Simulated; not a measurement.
def2 core potentials replace the inner electrons of Sn.

[(CF3CH2Sn)12O14(OH)6]2+ (charge 2, multiplicity 1)

All values below come from PBE-D3(BJ)/def2-SVP.

```yaml
HOMO: -11.69 eV
LUMO: -8.23 eV
HOMO–LUMO gap: 3.46 eV
vertical electron affinity (Delta-SCF): 6.92 eV
total_energy: -233837.51 eV
```

```xyz
122

Sn     3.1600     0.2707    -0.1142
Sn     1.5131     3.0875     0.2686
Sn    -1.7411     3.0688    -0.2339
Sn    -3.3611     0.2377     0.1934
Sn    -1.7194    -2.5844    -0.1956
Sn     1.5321    -2.5550     0.2741
O      2.4442     1.5901     1.3874
O     -0.2809     3.1665     1.3213
O     -2.5688     1.8274     1.2886
O     -2.5351    -1.3255     1.3041
O     -0.2447    -2.6475     1.3534
O      2.4535    -1.0574     1.3934
Sn     1.8039     0.2769     2.9418
Sn    -1.1313     1.9574     2.8805
Sn    -1.1170    -1.4421     2.8920
O     -0.1376     0.2633     2.0680
O      0.7965     1.9517     3.8846
O     -2.0061     0.2575     3.8665
O      0.7529    -1.3065     3.9951
O      2.3029     1.8197    -1.2213
O      0.0444     3.2139    -1.3017
O     -2.7139     1.5939    -1.3420
O     -2.6333    -1.0622    -1.3029
O      0.0672    -2.6193    -1.2574
O      2.3503    -1.2958    -1.2228
Sn     0.9078     1.9464    -2.8266
Sn    -2.0143     0.2338    -2.8779
Sn     0.9380    -1.4411    -2.8284
O     -0.0871     0.2737    -2.0039
O     -1.0156     1.9222    -3.8549
O     -0.9252    -1.3052    -3.9090
O      1.8161     0.2628    -3.8443
C      5.2642     0.3701    -0.5688
C      5.5700    -0.5092    -1.7630
F      4.7439    -0.1972    -2.8225
F      6.8288    -0.3531    -2.1846
F      5.3709    -1.8155    -1.4835
H      5.8491     0.0512     0.3128
H      5.4735     1.4310    -0.8014
C      2.6803     4.8787     0.5579
C      4.0003     4.5348     1.2211
F      4.6579     3.5593     0.5211
F      4.8075     5.6005     1.2857
F      3.8167     4.0675     2.4803
H      2.1038     5.5830     1.1861
H      2.8607     5.3190    -0.4397
C     -2.8293     4.9224    -0.4613
C     -3.2503     5.4964     0.8737
F     -2.1679     5.7277     1.6676
F     -3.9163     6.6480     0.7351
F     -4.0547     4.6240     1.5474
H     -3.7170     4.7104    -1.0865
H     -2.1683     5.6327    -0.9928
C     -5.4912     0.1264     0.5225
C     -5.8330    -1.1444     1.2751
F     -5.2797    -1.1493     2.5173
F     -7.1560    -1.2917     1.4129
F     -5.3587    -2.2446     0.6188
H     -5.9864     0.1288    -0.4652
H     -5.7994     1.0150     1.1045
C     -2.8333    -4.3798    -0.6149
C     -2.2997    -5.0097    -1.8861
F     -1.0388    -5.4680    -1.7168
F     -3.0680    -6.0257    -2.2948
F     -2.2607    -4.0852    -2.8987
H     -3.8858    -4.0649    -0.7453
H     -2.7472    -5.0734     0.2409
C      2.6145    -4.3790     0.6587
C      3.0033    -5.0822    -0.6236
F      3.7747    -4.2774    -1.4034
F      3.6802    -6.2113    -0.3888
F      1.8958    -5.3966    -1.3555
H      1.9547    -5.0197     1.2745
H      3.5126    -4.0987     1.2416
C      3.5916     0.3353     4.1731
C      4.5840    -0.7396     3.8055
F      5.0806    -0.5444     2.5441
F      5.6293    -0.7749     4.6417
F      4.0070    -1.9775     3.8167
H      3.2838     0.2093     5.2283
H      4.0427     1.3364     4.0368
C     -2.0255     3.5264     4.0896
C     -2.1927     3.1344     5.5348
F     -1.0123     2.6851     6.0720
F     -2.6177     4.1479     6.2941
F     -3.0920     2.1119     5.6774
H     -3.0036     3.7840     3.6442
H     -1.3575     4.4037     4.0089
C     -2.0695    -2.9719     4.1017
C     -1.5866    -4.3603     3.7628
F     -0.2230    -4.4390     3.8104
F     -2.0726    -5.2865     4.5991
F     -1.9609    -4.7194     2.4971
H     -3.1600    -2.8939     3.9311
H     -1.8432    -2.7482     5.1614
H      0.7656     2.0807     4.8548
H     -2.6361     0.3301     4.6105
H      1.2264    -2.1203     4.2626
C      1.8272     3.4713    -4.0741
C      3.2773     3.7081    -3.7273
F      3.9830     2.5405    -3.7057
F      3.8781     4.5278    -4.6004
F      3.4059     4.2705    -2.4874
H      1.2521     4.4094    -3.9670
H      1.7571     3.1160    -5.1199
C     -3.7609     0.2556    -4.1691
C     -4.7690    -0.8073    -3.8051
F     -5.2969    -0.5749    -2.5605
F     -5.7945    -0.8455    -4.6672
F     -4.2048    -2.0417    -3.7727
H     -3.4030     0.0826    -5.2020
H     -4.2238     1.2575    -4.1039
C      1.8931    -3.0536    -3.9213
C      1.1727    -3.4023    -5.2003
F      1.1092    -2.3475    -6.0473
F      1.7624    -4.4191    -5.8436
F     -0.1220    -3.7841    -4.9407
H      1.9034    -3.9294    -3.2481
H      2.9336    -2.7442    -4.1327
H     -1.0434     2.0004    -4.8289
H     -1.3101    -2.1380    -4.2568
H      2.7894     0.2874    -3.9609
```
Charge +2, spin multiplicity 1.
